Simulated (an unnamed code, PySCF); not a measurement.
Gas-phase reaction 2 R1 → P1, each structure at its B3LYP-D3(BJ)/def2-SVP stationary point, reached from a drawn start (curvature not checked).
R1: Cl3Ga (SMILES [Cl][Ga]([Cl])[Cl]), charge 0, multiplicity 1.
P1, Cl6Ga2 (SMILES [Cl][Ga-]1([Cl])[Cl+][Ga-]([Cl])([Cl])[Cl+]1) (charge 0, multiplicity 1, Z-matrix in Å and degrees):
```
Ga
Cl 1 2.1374
Cl 1 2.1374 2 124.09
Cl 1 2.3549 2 109.29 3 -131.26
Ga 4 2.3549 1 89.60 2 -110.63
Cl 5 2.1374 4 109.29 1 110.63
Cl 5 2.1374 6 124.09 4 -131.26
Cl 1 2.3549 2 109.29 4 -97.48
```

P less R. No zero-point or thermal terms; no spin–orbit coupling.

The values were computed with the unnamed code (Gaussian orbitals); PySCF for M06-2X and the D3/D4 terms. No computed number here is a measurement.

Question: One of these levels gives -16.02 kcal/mol for the reaction energy. Name it.
(A) B3LYP/def2-TZVPP
(B) PBE-D3(BJ)/def2-TZVPP
(C) HF/def2-TZVPP
(D) M06-2X/def2-TZVPP

Answer: A, B3LYP/def2-TZVPP. The others give -13.92 (HF/def2-TZVPP), -24.27 (PBE-D3(BJ)/def2-TZVPP), -26.94 (M06-2X/def2-TZVPP)

The unnamed code is a quantum-chemistry and plane-wave program.
